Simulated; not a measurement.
The seaborgium ion Sg4+, configuration [Rn] 5f14 6d2. All-electron calculation, scalar-relativistic Kohn-Sham, PBE, spin-unpolarised, spherical densities, finite nucleus; Fermi nuclear charge, rms radius 5.97 fm (estimated from 0.836 A^(1/3) + 0.57 fm). Program: a radial shooting solver on a logarithmic mesh with Libxc functionals.

Local quantities along the radius. ELF = 1/(1 + alpha^2) is the electron localisation function; alpha = (tau - tau_W)/tau_unif compares the Pauli kinetic energy density with that of the uniform gas; 4 pi r^2 rho is in e/bohr. tau is taken from the large components.

| r (bohr) | ELF | alpha | 4 pi r^2 rho |
|---|---|---|---|
| 0.001007 | 1.000 | 0.01885 | 49.01 |
| 0.001354 | 0.999 | 0.02385 | 66.45 |
| 0.001835 | 0.999 | 0.03191 | 88.23 |
| 0.002487 | 0.998 | 0.04557 | 112.7 |
| 0.003344 | 0.995 | 0.06978 | 136.1 |
| 0.004532 | 0.986 | 0.1197 | 154.9 |
| 0.006093 | 0.951 | 0.2266 | 162.3 |
| 0.008258 | 0.811 | 0.4829 | 156.0 |
| 0.0111 | 0.509 | 0.9830 | 142.8 |
| 0.01505 | 0.335 | 1.409 | 139.8 |
| 0.02023 | 0.466 | 1.071 | 163.9 |
| 0.02742 | 0.706 | 0.6446 | 204.7 |
| 0.03716 | 0.726 | 0.6136 | 215.8 |
| 0.04996 | 0.466 | 1.071 | 184.6 |
| 0.0677 | 0.382 | 1.272 | 177.5 |
| 0.09102 | 0.658 | 0.7206 | 212.8 |
| 0.1234 | 0.598 | 0.8200 | 188.0 |
| 0.1659 | 0.331 | 1.421 | 142.8 |
| 0.2248 | 0.649 | 0.7354 | 164.1 |
| 0.3022 | 0.624 | 0.7762 | 124.6 |
| 0.4096 | 0.290 | 1.566 | 65.44 |
| 0.5551 | 0.622 | 0.7793 | 63.69 |
| 0.7463 | 0.558 | 0.8898 | 46.83 |
| 1.011 | 0.467 | 1.069 | 25.88 |
| 1.36 | 0.529 | 0.9432 | 13.30 |
| 1.843 | 0.356 | 1.345 | 4.612 |
| 2.478 | 0.085 | 3.281 | 1.049 |
| 3.358 | 0.010 | 10.12 | 0.1448 |
| 4.515 | 0.000 | 47.56 | 0.009539 |
| 6.119 | 0.000 | 609.9 | 0.0001467 |

On this mesh the ELF has minima near r = 0.015, 0.058, 0.17, 0.41, 1.0 bohr, which separate the shells, and maxima near 0.032 (0.75), 0.11 (0.70), 0.26 (0.71), 0.64 (0.64), 1.4 (0.53).

Cost: the calculation behind this took 0.2 s of wall time on one thread (processor not recorded).
